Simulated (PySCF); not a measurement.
An unknown is described by computed data only.

Formula: C7H12O2S.

| Item | Value |
| --- | --- |
| 13C NMR | chemical shifts (computed TMS as zero) by class: 136.7 (1 C), 132.1 (1 C), 77.0 (1 C), 61.9 (1 C), 33.2 (1 C), 30.0 (1 C), 27.6 (1 C) ppm [GIAO PBE0/pcSseg-1] |
| NMR, other nuclei | isotropic shieldings of nuclei other than C and H, by class: 130 (1 O), 153 (1 O), 205 (1 S) ppm [GIAO PBE0/pcSseg-1] |
| 1H NMR | chemical shifts (computed TMS as zero) by class: 6.03 (1 H), 5.84 (1 H), 5.75 (1 H), 3.03 (1 H), 2.90 (1 H), 2.51 (1 H), 2.19 (1 H), 2.14 (1 H), 1.97 (1 H), 1.96 (1 H), 1.89 (1 H), 1.22 (1 H) ppm [GIAO PBE0/pcSseg-1] |
| Rotational structure | rotational constants A, B, C: 1.695, 1.113, 0.822 GHz [GFN2-xTB] |
| Dipole | 4.77 D [PBE0/pcSseg-1] |

The electronic properties come from PySCF, for the isolated species, density fitting. Levels stand in brackets. One conformer (not necessarily the lowest) at the GFN2-xTB geometry, without solvent, vibrations or thermal averaging. Each NMR value is the plain mean over a class of atoms that symmetry, rotation or inversion makes alike.

Question: Give a SMILES that accounts for the data.

Answer: Numbering: `[CH2:1]=[CH:2][C@H:3]1[CH2:4][CH2:5][CH2:6][CH2:7][S:8]1(=[O:9])=[O:10]`. 7 carbons fall into 7 classes; from least to most shielded: alkene CH carbon [C2] (136.7 ppm), terminal =CH2 carbon [C1] (132.1 ppm), ring sp3 carbon bound to sulfur [C3] (77.0 ppm), ring sp3 carbon bound to sulfur [C7] (61.9 ppm), ring CH2 carbon [C4] (33.2 ppm), ring CH2 carbon [C5] (30.0 ppm), ring CH2 carbon [C6] (27.6 ppm). Hydrogen classes from least to most shielded: 1 H on an alkene CH carbon, C2 (6.03 ppm), 1 H on a terminal =CH2 carbon, C1 (5.84 ppm), 1 H on a terminal =CH2 carbon, C1 (5.75 ppm), 1 H on an sp3 carbon bound to sulfur, C7 (3.03 ppm), 1 H on an sp3 carbon bound to sulfur, C3 (2.90 ppm), 1 H on an sp3 carbon bound to sulfur, C7 (2.51 ppm), 1 H on a ring CH2 carbon, C4 (2.19 ppm), 1 H on a ring CH2 carbon, C6 (2.14 ppm), 1 H on a ring CH2 carbon, C4 (1.97 ppm), 1 H on a ring CH2 carbon, C6 (1.96 ppm), 1 H on a ring CH2 carbon, C5 (1.89 ppm), 1 H on a ring CH2 carbon, C5 (1.22 ppm). The other shieldings belong to: 130 ppm, sulfonyl oxygen [O9]; 153 ppm, sulfonyl oxygen [O10]; 205 ppm, sulfonyl sulfur [S8]. The optimised geometry has point group C1 and is an asymmetric top. Structure: `C=C[C@H]1CCCCS1(=O)=O`. Computed isomers that give other values at the same levels: `CC[C@@H]1C[C@H]2OCS[C@@H]1O2` (13C chemical shifts (computed TMS as zero) by class: 106.7 (1 C), 93.2 (1 C), 66.3 (1 C), 53.8 (1 C), 38.4 (1 C), 34.0 (1 C), 14.7 (1 C) ppm); `CC[C@@H]1C[C@@H]2O[C@H]1OCS2` (13C chemical shifts (computed TMS as zero) by class: 111.6 (1 C), 87.9 (1 C), 66.2 (1 C), 47.2 (1 C), 43.5 (1 C), 32.0 (1 C), 14.6 (1 C) ppm); `CS(=O)(=O)/C=C\C1CCC1` (13C chemical shifts (computed TMS as zero) by class: 158.7 (1 C), 138.7 (1 C), 48.7 (1 C), 34.4 (1 C), 29.7 (2 C), 17.8 (1 C) ppm). The assignments are read from this structure; whether some other isomer fits the data as well wasn't checked. The mirror image fits equally.

Cost: 4 timed runs behind this (PBE0/pcSseg-1 NMR shielding; inputs of 22 atoms) needed 52 to 64 s of wall time each, on one thread of Arm Neoverse V1 (where recorded). Some hosts were shared, so the times are rough.
